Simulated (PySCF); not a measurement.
## NMR data sheet: C5H9OPSi

```
Formula                               : C5H9OPSi
SMILES                                : CP([SiH3])c1ccco1
InChI                                 : InChI=1S/C5H9OPSi/c1-7(8)5-3-2-4-6-5/h2-4H,1,8H3
Point group of the computed structure : C1
Carbon signals                        : 5
Proton signals                        : 5
```

Bonds (- single, = double, # triple, : aromatic): C1-P2, P2-Si3, P2-C4, C4:C5, C5:C6, C6:C7, C7:O8, O8:C4. C1 carries H9, H10, H11; Si3 carries H12, H13, H14; C5 carries H15; C6 carries H16; C7 carries H17.

[PySCF 2.14.0 with density-fitted response routines: σ from GIAO-PBE0/pcSseg-1; geometry: GFN2-xTB; non-relativistic Hamiltonian; gas phase; equivalent nuclei averaged; one computed conformer]

Chemical shifts δ = σref − σ; TMS for 1H, 13C, 29Si; 31P vs H3PO4; 17O vs H2O, all at this level.

| carbon | δC, type | δH (multiplicity) | HMBC from (2–3 bonds) | span of the C tensor (ppm) |
| --- | --- | --- | --- | --- |
| C1 | 7.4, CH3 | 1.52 (m) | H12/H13/H14 | 22 |
| C4 | 161.0, C | – | H17, H16, H15, H12/H13/H14, H9/H10/H11 | 140 |
| C5 | 118.1, CH | 6.50 (m) | H17, H16 | 184 |
| C6 | 118.0, CH | 6.65 (m) | H17, H15 | 181 |
| C7 | 150.4, CH | 7.66 (m) | H16, H15 | 147 |

Other nuclei:
| atoms | nucleus | environment | δ (ppm) | σ (ppm) |
| --- | --- | --- | --- | --- |
| H12/H13/H14 | 1H | hydrogen on a silicon bonded to P | 4.00 | 27.72 |
| P2 | 31P | phosphorus bonded to 2 C, Si | -139.0 | 457.4 |
| Si3 | 29Si | silicon bonded to P, 3 H | -71.7 | 420.8 |
| O8 | 17O | aromatic ring oxygen | 311.2 | 24.9 |

δC 161.0: substituted aromatic carbon next to the ring oxygen. δC 150.4: aromatic CH next to the ring oxygen. δC 118.1, 118.0: aromatic CH. δH 7.66: hydrogen on an aromatic CH next to the ring oxygen; it sits in the deshielding region of the aromatic ring current. δH 6.65, 6.50: hydrogen on an aromatic CH; the ring current deshields protons in the ring plane.

Splittings by 31P in the carbon and heteronuclear signals aren't shown, as no couplings were computed. Shifts are as computed. Against solution values, carbons near 30 ppm lie about +3 ppm off and those near 130 ppm about +5 ppm. Of 1211 compounds with measured shifts, 218 miss one by over three times the rms of a fit or turn the order of signals round; such compounds aren't used in these exercises. Unscaled 17O shifts of doubly bonded oxygen tend to come out too high, by tens of ppm or more. Experimental scales use liquid or dissolved standards, which lie at an offset from isolated H2O (liquid H2O: subtract about 36 ppm) and H3PO4. Multiplicities follow the n + 1 count of equivalent neighbours, as no J values were calculated; m marks all less simple cases, F and P coupling included.

Run time: the PBE0/pcSseg-1 NMR shielding run behind this (17 atoms in its input) took 26 s on one thread of Arm Neoverse V2, with a peak memory of 0.86 GiB. The host was shared with other jobs, which can slow a run.
